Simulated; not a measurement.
The numbers below are computed, except where a source is named.
Species: Li III. Configuration: 1s1. Level of theory: Dirac Kohn-Sham, PBEsol, spin-unpolarised, spherical densities, finite nucleus; Fermi nuclear charge, rms radius 2.444 fm (a radial shooting solver on a logarithmic mesh with Libxc functionals).

Normalised radial functions P(r) = r R(r) (large component), r in bohr:

```
   r/bohr * 1s1/2 (the largest magnitude, 1.25, reaches the edge; | marks zero)
  0.02275 |         *
  0.02465 |         *
  0.02649 |          *
  0.02869 |           *
  0.03083 |            *
   0.0334 |             *
   0.0359 |             *
  0.03889 |              *
  0.04179 |               *
  0.04527 |                 *
  0.04865 |                  *
   0.0527 |                   *
  0.05664 |                    *
  0.06135 |                      *
  0.06593 |                       *
  0.07142 |                         *
  0.07676 |                          *
  0.08315 |                            *
  0.09007 |                              *
   0.0968 |                               *
   0.1049 |                                 *
   0.1127 |                                   *
   0.1221 |                                     *
   0.1312 |                                       *
   0.1421 |                                        *
   0.1527 |                                          *
   0.1654 |                                            *
   0.1778 |                                              *
   0.1926 |                                               *
    0.207 |                                                 *
   0.2242 |                                                  *
    0.241 |                                                   *
    0.261 |                                                    *
   0.2805 |                                                     *
   0.3039 |                                                      *
   0.3266 |                                                      *
   0.3538 |                                                      *
   0.3802 |                                                      *
   0.4118 |                                                     *
   0.4461 |                                                    *
   0.4794 |                                                  *
   0.5194 |                                                 *
   0.5582 |                                               *
   0.6046 |                                            *
   0.6498 |                                         *
   0.7039 |                                      *
   0.7564 |                                   *
   0.8195 |                                *
   0.8806 |                             *
    0.954 |                         *
    1.025 |                      *
    1.111 |                  *
    1.193 |               *
    1.293 |            *
    1.389 |          *
    1.505 |        *
    1.617 |      *
    1.752 |    *
    1.883 |   *
     2.04 |  *
```

1s1/2: eigenvalue -98.086 eV, 0 radial nodes, <r> = 0.517 bohr, 90 % of the charge inside 0.923 bohr.

Run time: the run behind this needed 0.02 s on one thread (processor not recorded).
